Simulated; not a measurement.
Input for the program:
Input:
```yaml
crystal:
  periodic: [false, false, false]
  atoms:
    - {symbol: C, position_ang: [-0.00000000, -0.00000000, -0.59337256]}
    - {symbol: N, position_ang: [0.00000000, 0.00000000, 0.50860505]}
basis:
  gaussian:
    orbitals: 6-31G
hamiltonian:
  xc: {name: PBE-QIDH}
total_charge: 1
```

The run takes CN⁺ as a closed-shell singlet with restricted orbitals. This solution is unstable: unrestricted orbitals would lower its mean-field energy.

**Question.** Predict the frozen-core MP2 correlation energy (both 1s orbitals uncorrelated) on the PBE-QIDH/6-31G orbitals, before the functional scales it by a third.

**Answer.** -0.3636 Eh

**Question.** What total energy does PBE-QIDH/6-31G give for this restricted singlet?

**Answer.** -2501.9539 eV
